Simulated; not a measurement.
Species: Lr76+. Configuration: [Ar] 3d9.

All-electron calculation, Dirac Kohn-Sham, BLYP, spin-unpolarised, spherical densities, finite nucleus; open shells fill j = l - 1/2 first; Fermi nuclear charge, rms radius 5.95 fm (estimated from 0.836 A^(1/3) + 0.57 fm). Program: a radial shooting solver on a logarithmic mesh with Libxc functionals.

Energy parts (hartree):
| part | energy |
|---|---|
| total | -31754.5398 |
| kinetic | 43241.3119 |
| electron-nucleus | -78704.5941 |
| Hartree | 4083.4363 |
| exchange-correlation | -374.6939 |

Orbitals (lengths in bohr, moments of r in powers of bohr; r(90%) holds 90 % of the orbital's charge):
orbital  occ.  eigenvalue (hartree)  <1/r>  r(90%)       <r^4>
1s1/2       2             -5842.430  152.6  0.0215   1.046e-07
2s1/2       2             -1305.001  39.85  0.0750  0.00001312
2p1/2       2             -1273.520  39.99  0.0641   7.145e-06
2p3/2       4             -1020.638  26.11  0.0796  0.00001678
3s1/2       2             -478.8688  14.63   0.178   0.0004258
3p1/2       2             -464.8329  14.58   0.170   0.0003471
3p3/2       4             -401.4423  10.87   0.196   0.0006180
3d3/2       4             -380.7024  10.73   0.173   0.0003660
3d5/2       5             -368.4772  10.08   0.180   0.0004270
4s1/2       0             -242.1560  7.103   0.338    0.005676
4p1/2       0             -235.9328  7.046   0.333    0.005284
4p3/2       0             -212.9150  5.679   0.370    0.008136

The highest occupied level is 3d5/2 at -10026.8 eV. Summed over all electrons, <r^2> = 0.3026 bohr^2, which gives a Langevin (diamagnetic) susceptibility term of -0.24 x 10^-6 cm^3/mol. For comparison, the ionisation energy in NIST's Atomic Spectra Database is 10110 eV (theoretical). In exact Kohn-Sham theory the highest level is minus the ionisation energy, but local and semilocal functionals leave it too shallow, through self-interaction and a potential that decays too fast; potentials with the right tail come closer. The electron density at the nucleus is 1.555e+07 e/bohr^3.

Beside tabulated values, note that spin-unpolarised runs miss the spin-polarisation part of the exchange energy of open shells.

Time and hardware: the calculation behind this took 0.08 s of wall time on one thread (processor not recorded).
